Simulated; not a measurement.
The aim was a calculation of C₃H₁₀N (SMILES CC[NH2+]C), charge +1, singlet, geometry from GFN2-xTB with BLYP/6-31G.

Here is a job for the program.
Input:
```yaml
crystal:
  periodic: [false, false, false]
  atoms:
    - {symbol: C, position_ang: [1.21296475, -0.43505659, 1.05745699]}
    - {symbol: C, position_ang: [0.49340484, 0.73006851, 0.40560672]}
    - {symbol: N, position_ang: [-0.22912828, 0.30572748, -0.83364535]}
    - {symbol: C, position_ang: [-1.42679703, -0.52369353, -0.58580884]}
    - {symbol: H, position_ang: [1.90138003, -0.91149101, 0.36319589]}
    - {symbol: H, position_ang: [1.79585188, -0.06458150, 1.89576360]}
    - {symbol: H, position_ang: [0.52350240, -1.17871165, 1.44533444]}
    - {symbol: H, position_ang: [1.21504360, 1.49985744, 0.12601840]}
    - {symbol: H, position_ang: [-0.23433377, 1.16776361, 1.09065133]}
    - {symbol: H, position_ang: [0.42852521, -0.22443572, -1.42056931]}
    - {symbol: H, position_ang: [-0.51217892, 1.14132391, -1.35893829]}
    - {symbol: H, position_ang: [-2.12795182, 0.01940297, 0.04481675]}
    - {symbol: H, position_ang: [-1.91645003, -0.76834228, -1.52611082]}
    - {symbol: H, position_ang: [-1.14692605, -1.44878838, -0.08817373]}
basis:
  gaussian:
    orbitals: 6-31G
hamiltonian:
  xc: blyp
total_charge: 1
kpoints:
  mp_grid: {grid: [1, 1, 1]}
```

What the program printed (banner, timings and long lists left out):

```
Error: invalid value for `basis.gaussian`: such a run doesn't read kpoints; remove what it names
```

Question: What went wrong, and how is it mended?

Answer: A plane-wave key was typed in a Gaussian-basis run. The program stops before any SCF cycle: `Error: invalid value for 'basis.gaussian': such a run doesn't read kpoints; remove what it names`. Mend: drop it.
```diff
 total_charge: 1
-kpoints:
-  mp_grid: {grid: [1, 1, 1]}
```
The mended run converges to -174.69931 Eh.
